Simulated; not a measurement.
Values are calculated unless marked as measured or tabulated.
Sb IV, configuration [Kr] 4d10 5s2. Code: a radial shooting solver on a logarithmic mesh with Libxc functionals. Model: Dirac Kohn-Sham, PBE, spin-unpolarised, spherical densities, point nucleus.

Normalised radial functions P(r) = r R(r) (large component), r in bohr:

```
   r/bohr * 3d5/2, o 4d3/2, + 5s1/2 (the largest magnitude, 1.83, reaches the edge; | marks zero, & curves that meet)
  0.00457                             &+
 0.006047                             &+
 0.007938                             &+
   0.0105                             & +
   0.0139                             & +
  0.01839                             & +
  0.02433                             o&
  0.03219                             +&
  0.04259                            +|o*
   0.0559                           + | o *
  0.07397                          +  |  o   *
  0.09787                           + |    o      *
   0.1295                            +|      o          *
   0.1713                             | +     o               *
   0.2267                             |   +   o                  *
   0.2999                             |  + o                    *
   0.3937                            &|                   *
   0.5209                    o   +    |           *
   0.6893              o        +     |    *
    0.912             o              +| *
    1.207                o            *      +
    1.597                     o       *           +
    2.112                         o   *          +
    2.773                            o*      +
    3.669                             &  +
    4.854                             &+
    6.423                             &
```

3d5/2: eigenvalue -541.09 eV, 0 radial nodes, <r> = 0.307 bohr, 90 % of the charge inside 0.483 bohr. 4d3/2: eigenvalue -63.508 eV, 1 radial node at r = 0.374 bohr, <r> = 1.01 bohr, 90 % of the charge inside 1.56 bohr. 5s1/2: eigenvalue -38.896 eV, 4 radial nodes at r = 0.0354, 0.141, 0.378, 0.944 bohr, <r> = 2.02 bohr, 90 % of the charge inside 2.91 bohr.

Cost: the run behind this took 0.12 s on one thread (processor not recorded).
